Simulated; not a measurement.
Consider the ligand exchange at a B–C bond: `B/C=C/B` + `N#CO` → `BOC#N` + `BC=C`.

Calculated with an electronic-structure code (gas phase, PBE0-D4/def2-TZVP geometries, no zero-point term in ΔE). CCSD(T)/CBS adds triple-zeta CCSD(T) − MP2 to the extrapolated MP2 energy (def2 sets, frozen cores). This one scheme is used for every species. DFT in def2-TZVPP. B3LYP here is the variant with VWN-RPA as its local correlation; programs differ in this. HSE06 is defined as in plane-wave codes. Each species was taken in one conformer, which may not be the lowest.

| level | ΔE (kJ/mol) | difference from CCSD(T)/CBS |
| --- | --- | --- |
| LDA (SPW92) | -109.8 | 5.1 |
| PBE-D4 | -107.3 | 7.6 |
| revPBE-D4 | -105.3 | 9.6 |
| BLYP-D4 | -114.8 | 0.1 |
| r2SCAN-D4 | -111.8 | 3.1 |
| B97M-V | -110.7 | 4.2 |
| PBE0-D4 | -108.1 | 6.8 |
| B3LYP-D4 | -115.5 | -0.6 |
| r2SCANh-D4 | -112.0 | 2.9 |
| r2SCAN0-D4 | -112.4 | 2.5 |
| HSE06-D4 | -108.0 | 6.9 |
| BHLYP-D4 | -118.1 | -3.2 |
| CAM-B3LYP-D4 | -119.2 | -4.3 |
| ωB97X-V | -114.5 | 0.4 |
| ωB97M-V | -114.6 | 0.3 |
| B2PLYP | -117.6 | -2.7 |
| PBE-QIDH | -112.3 | 2.6 |
| PBE | -108.2 | 6.7 |
| revPBE | -107.3 | 7.6 |
| r2SCAN | -112.1 | 2.8 |
| B3LYP | -117.1 | -2.2 |
| r2SCANh | -112.4 | 2.5 |
| r2SCAN0 | -112.7 | 2.2 |
| HSE06 | -108.8 | 6.1 |
| BHLYP | -119.4 | -4.5 |
| CAM-B3LYP | -120.2 | -5.3 |
| LC-ωPBE | -113.9 | 1.0 |
| RPA@PBE/def2-TZVPP | -117.0 | -2.1 |
| HF/def2-SVP | -124.6 | -9.7 |
| MP2/def2-SVP | -122.6 | -7.7 |
| CCSD(T)/def2-SVP | -123.9 | -9.0 |
| HF/def2-TZVPP | -123.0 | -8.1 |
| SCS-MP2/def2-TZVPP | -117.6 | -2.7 |
| CCSD/def2-TZVPP | -116.5 | -1.6 |
| CCSD(T)/def2-TZVPP | -115.8 | -0.9 |
| HF/def2-QZVPP | -123.9 | -9.0 |
| SCS-MP2/def2-QZVPP | -117.4 | -2.5 |
| HF/CBS(def2) | -124.0 | -9.1 |
| MP2/CBS(def2) | -114.6 | 0.3 |
| CCSD/CBS(def2) | -115.6 | -0.7 |
| CCSD(T)/CBS | -114.9 | 0 |

Largest T1 diagnostic among the species: 0.016.

In def2-TZVPP, CCSD(T) changes the Hartree–Fock value by +7.2 kJ/mol (the triples alone add +0.8 kJ/mol) and MP2 changes it by +7.6 kJ/mol. Leaving LDA and LC-ωPBE aside and taking each functional with its dispersion term where it has one, the values spread over 14.0 kJ/mol, from CAM-B3LYP-D4 to revPBE-D4.

CCSD(T)/CBS has its own doubt, a few kJ/mol and more with outer-core shells, so smaller differences from it don't rank the levels.

Wall-clock times of runs on species here (4 to 10 atoms): CCSD(T)/def2-SVP single point (4 runs), 1 to 2.8 s each; HSE06-D4/def2-TZVPP single point, 1.6 s; PBE0-D4/def2-TZVPP single point (4 runs), 1.6 to 2.6 s each; r2SCAN-D4/def2-TZVPP single point (4 runs), 3 to 6.5 s each; PBE0-D4/def2-TZVP relaxation (4 runs), 9 to 61 s each; PBE0-D4/def2-TZVP vibrational analysis (4 runs), 22 s to 2 min each. They ran on 2 threads of AMD EPYC 7R13 or Arm Neoverse V1 (where recorded). Some hosts were shared, and the program was a development build.
